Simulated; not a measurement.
Energy difference R1 → P1 + P2 + P3, each structure at its B3LYP-D3(BJ)/def2-SVP stationary point, reached from a drawn start (curvature not checked).
R1, H9NO5Si (SMILES N[Si](O)(O)O.O.O) (charge 0, multiplicity 1):
```xyz
16

N      0.75280     0.36480    -1.52036
Si    -0.73386     0.74836    -0.66485
O     -0.33259     1.74736     0.58337
O     -1.74841     1.47156    -1.74860
O     -1.42226    -0.65049    -0.10480
H      0.62808    -0.04536    -2.44618
H      1.37629     1.16697    -1.61349
H     -0.10308     1.23554     1.38411
H     -2.65369     1.60745    -1.44404
H     -1.16561    -0.81516     0.82306
O      0.13173    -0.46782     2.16804
H      0.28331    -0.74484     3.07977
H      0.83159    -0.90875     1.60676
O      1.63467    -1.56910     0.29441
H      1.03121    -2.26961     0.00602
H      1.48990    -0.87100    -0.40311
```
P1: H4O4Si (SMILES O[Si](O)(O)O), charge 0, multiplicity 1.
P2, NH3 (SMILES N) (charge 0, multiplicity 1):
```
atom    x (Å)    y (Å)    z (Å)
----  -------  -------  -------
N      0.0000   0.0000   0.3062
H      0.0000   0.9375  -0.1021
H      0.8119  -0.4688  -0.1020
H     -0.8119  -0.4688  -0.1020
```
P3: H2O (SMILES O), charge 0, multiplicity 1.

P less R. No zero-point or thermal terms. One arrangement of each flexible species, with no search for the lowest. No counterpoise correction.

Cores are frozen in the correlated methods.

Run with an electronic-structure code. All values are computed, each at the level named.

Total energies in hartree:

| structure | PBE/def2-TZVPPD | B3LYP/def2-TZVPPD | CCSD(T)/aug-cc-pV(D+d)Z |
|---|---|---|---|
| R1 | -725.615293 | -726.260872 | -724.657869 |
| P1 | -592.705235 | -593.196231 | -591.940624 |
| P2 | -56.512741 | -56.589973 | -56.425477 |
| P3 | -76.383607 | -76.469316 | -76.273886 |

Task: Work out the reaction energy at each level in kcal/mol (1 hartree = 627.50947 kcal/mol), and say how far PBE/def2-TZVPPD lies from CCSD(T)/aug-cc-pV(D+d)Z.

Result: 
- PBE/def2-TZVPPD: (-592.705235) + (-56.512741) + (-76.383607) − (-725.615293) = 0.013710 hartree = 8.60 kcal/mol
- B3LYP/def2-TZVPPD: (-593.196231) + (-56.589973) + (-76.469316) − (-726.260872) = 0.005352 hartree = 3.36 kcal/mol
- CCSD(T)/aug-cc-pV(D+d)Z: (-591.940624) + (-56.425477) + (-76.273886) − (-724.657869) = 0.017882 hartree = 11.22 kcal/mol
PBE/def2-TZVPPD less CCSD(T)/aug-cc-pV(D+d)Z: -2.62 kcal/mol. CCSD(T)/aug-cc-pV(D+d)Z is the level counted from, the highest shown, and no exact or measured value.
